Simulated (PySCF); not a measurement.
VO2Cl, SMILES [O]=[V](=[O])[Cl], multiplicity 1. Heavy atoms are numbered as in [V:1](=[O:2])(=[O:3])[Cl:4].

Geometry optimised at PBE0-D3(BJ)/def2-SVP. The spin state was assumed, not searched.

Method: PBE/def2-TZVPD run with PySCF.

Atomic charges (e), one atom of each kind:

```csv
atom,IAO,meta-Löwdin
V1,1.26,1.20
O2,-0.42,-0.40
Cl4,-0.43,-0.41
```
